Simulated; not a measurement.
Results of a calculation; reference values are marked as such.
All-electron atom: neutral moscovium in [Rn] 5f14 6d10 7s2 7p3 (a chosen configuration; the ground configuration is not known).

Code: a radial shooting solver on a logarithmic mesh with Libxc functionals. Model: scalar-relativistic Kohn-Sham, PBE, spin-polarised, spherical densities, finite nucleus; open shells are filled with parallel spins first (spin-orbit coupling, left out, can overturn this in heavy ions); Fermi nuclear charge, rms radius 6.1 fm (estimated from 0.836 A^(1/3) + 0.57 fm).

Energy parts (eV):
total: -1372177.14
kinetic: 1862099.29
electron-nucleus: -3697846.40
Hartree: 483125.29
exchange-correlation: -19555.31

Orbitals (lengths in bohr, moments of r in powers of bohr; r(max) is where P^2 peaks):
orbital  occ.  eigenvalue (eV)    r(max)
1s up       1        -206853.2  0.004877
1s down     1        -206853.2  0.004877
2s up       1        -42694.21   0.03246
2s down     1        -42694.20   0.03246
2p up       3        -31418.98   0.03070
2p down     3        -31418.96   0.03070
3s up       1        -11523.51   0.09458
3s down     1        -11523.50   0.09459
3p up       3        -8527.685    0.1042
3p down     3        -8527.673    0.1042
3d up       5        -6811.525   0.08664
3d down     5        -6811.515   0.08664
4s up       1        -3341.239    0.2100
4s down     1        -3341.223    0.2100
4p up       3        -2373.282    0.2376
4p down     3        -2373.266    0.2376
4d up       5        -1721.240    0.2407
4d down     5        -1721.223    0.2407
4f up       7        -1129.885    0.2023
4f down     7        -1129.869    0.2023
5s up       1        -893.9177    0.4171
5s down     1        -893.8876    0.4171
5p up       3        -569.6080    0.4818
5p down     3        -569.5809    0.4819
5d up       5        -329.5875    0.5290
5d down     5        -329.5525    0.5289
5f up       7        -111.7421    0.5767
5f down     7        -111.6931    0.5767
6s up       1        -176.2358    0.8168
6s down     1        -176.1550    0.8168
6p up       3         -85.6751    0.9940
6p down     3         -85.6076    0.9942
6d up       5         -21.6677     1.254
6d down     5         -21.3212     1.251
7s up       1         -18.7578     1.817
7s down     1         -17.6558     1.796
7p up       3          -4.7905     2.662
7p down     0          -3.0785     2.635

The highest occupied level is 7p up at -4.790 eV. The spin density at the nucleus is -174.9 e/bohr^3 (1s -4.7, 2s 2.4, 3s 1.3, 4s 0.2, 5s 1.3, 6s 2.7, 7s -178.2). Spin moment in Bohr magnetons: 3.

The run behind this needed 0.44 s of wall time on one thread (processor not recorded).
